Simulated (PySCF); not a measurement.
Species: C6H8N (charge +1) with the pieces (SMILES) [NH2+]=C1C=CC=CC1, charge 1, multiplicity 1, gas phase. Level: PBE-D3(BJ)/def2-TZVP // B3LYP-D3(BJ)/def2-SVP (PySCF).  1 Ha = 27.2114 eV.

| state (all at the geometry of the parent) | total energy (Ha) |
|---|---|
| parent, N electrons | -287.69539 |
| N − 1 electrons | -287.19610 |
| N + 1 electrons | -287.89482 |

The Kohn–Sham HOMO–LUMO gap of the parent is 2.63 eV, and the atom farthest from the centroid lies 3.0 Å from it.

Problem. Work out the vertical ionisation energy, the vertical electron affinity and the fundamental gap. Read what the fundamental gap exceeds the Kohn–Sham gap by as a charging energy e²/C, and give C and the radius of a conducting sphere of that capacitance.

Solution. IE = E(N − 1) − E(N) = 0.49929 Ha = 13.59 eV. EA = E(N) − E(N + 1) = 0.19943 Ha = 5.43 eV. Both are measured against an electron at rest far away. Fundamental gap IE − EA = 8.16 eV. Charging energy U = 8.16 − 2.63 = 5.53 eV. C = e²/U = 0.1602 aF·eV / 5.53 eV = 0.029 aF. A sphere has C = 4πε₀R, so R = 14.40 eV·Å / U = 2.6 Å, against 3.0 Å to the farthest nucleus. The reading is a model: it holds as far as a semilocal functional adds the electron as a classical charge, and a dielectric around the species lowers U.
